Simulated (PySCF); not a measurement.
Members of one series of related molecules.

All values: PBE0/pcSseg-1 (PySCF) at GFN2-xTB geometries, gas phase, one conformer each.

Question: Rank by HOMO energy, lowest first.
A. `CNC(=O)[C@@H](C)C=O`
B. `O=C(NC)[C@@H](C(N)=O)C`
C. `CNC(=O)[C@H](C)OC(C)C`

Answer: A (-7.47 eV), B (-7.07 eV), C (-6.88 eV).

Question: Rank by HOMO–LUMO gap, highest first.
A. `N(C)C([C@H](C)C(N)=O)=O`
B. `CC#C[C@@H](C)C(=O)NC`
C. `CNC(=O)[C@@H](C)C=O`

Answer: B (7.71 eV), A (7.24 eV), C (6.16 eV).

All values together:

| SMILES | formula | μ (D) | HOMO (eV) | LUMO (eV) | lowest IAO charge (e) | highest IAO charge (e) | lowest Hirshfeld charge (e) | highest Hirshfeld charge (e) |
| --- | --- | --- | --- | --- | --- | --- | --- | --- |
| CC#C[C@@H](C)C(=O)NC | C7H11NO | 4.18 | -6.95 | 0.76 | -0.508 (O) | +0.434 (C) | -0.293 (O) | +0.175 (C) |
| CNC(=O)[C@H](C)OC(C)C | C7H15NO2 | 3.02 | -6.88 | 0.88 | -0.518 (O) | +0.405 (C) | -0.301 (O) | +0.159 (C) |
| CNC(=O)[C@@H](C)C=O | C5H9NO2 | 1.39 | -7.47 | -1.31 | -0.496 (O) | +0.427 (C) | -0.272 (O) | +0.175 (C) |
| CNC(=O)[C@H](C)C(N)=O | C5H10N2O2 | 2.67 | -7.07 | 0.17 | -0.515 (O) | +0.443 (C) | -0.301 (O) | +0.182 (C) |

Conformers: `[CH3:1][C:2]#[C:3][C@@H:4]([CH3:5])[C:6](=[O:7])[NH:8][CH3:9]` with C3–C4–C6–O7 143°, C4–C6–N8–C9 180°; `[CH3:1][NH:2][C:3](=[O:4])[C@H:5]([CH3:6])[O:7][CH:8]([CH3:9])[CH3:10]` with C1–N2–C3–O4 -1°, N2–C3–C5–C6 89°, C3–C5–O7–C8 -79°, C5–O7–C8–C9 154°; `[CH3:1][NH:2][C:3](=[O:4])[C@@H:5]([CH3:6])[CH:7]=[O:8]` with C1–N2–C3–O4 -5°, N2–C3–C5–C6 176°, C3–C5–C7–O8 68°; `[CH3:1][NH:2][C:3](=[O:4])[C@H:5]([CH3:6])[C:7]([NH2:8])=[O:9]` with C1–N2–C3–O4 -4°, N2–C3–C5–C6 67°, C3–C5–C7–N8 -120°, C5–C7–N8–H 179° and 3°.

Timing: 4 timed runs behind this (PBE0/pcSseg-1 NMR shielding; inputs of 17 to 25 atoms) needed 24 to 62 s of wall time each, on one thread of Arm Neoverse V1 or Arm Neoverse V2 (where recorded). Some hosts were shared with other jobs.
